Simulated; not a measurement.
Species: Ge30+. Configuration: 1s1.5 2p0.5 (fractional occupations, a model configuration).

All-electron calculation, scalar-relativistic Kohn-Sham, OLYP, spin-polarised, spherical densities, finite nucleus; open shells are filled with parallel spins first; Fermi nuclear charge, rms radius 4.0742 fm. Program: a radial shooting solver on a logarithmic mesh with Libxc functionals.

Energy parts (eV):
total: -22579.153
kinetic: 23185.604
electron-nucleus: -46128.901
Hartree: 795.153
exchange-correlation: -431.009

Orbitals (lengths in bohr, moments of r in powers of bohr; r(max) is where P^2 peaks):
orbital,occ.,eigenvalue (eV),r(max),<r>,<1/r>,<r^4>
1s up,1,-13550.42,0.03052,0.04636,32.72,0.00002115
1s down,0.5,-13482.51,0.03054,0.04644,32.68,0.00002133
2p up,0.5,-3206.644,0.1277,0.1602,7.838,0.001800

The highest occupied level is 2p up at -3206.6 eV. The density falls to 0.001 e/bohr^3 at r = 0.53 bohr. The electron density at the nucleus is 2.2e+04 e/bohr^3 (large components only). Summed over all electrons, <r^2> = 0.01979 bohr^2, which gives a Langevin (diamagnetic) susceptibility term of -0.0157 x 10^-6 cm^3/mol. Spin moment in Bohr magnetons: 1. The spin density at the nucleus is 7356 e/bohr^3 (1s 7356).

Run time: the calculation behind this took 0.05 s (wall time) on one thread (processor not recorded).
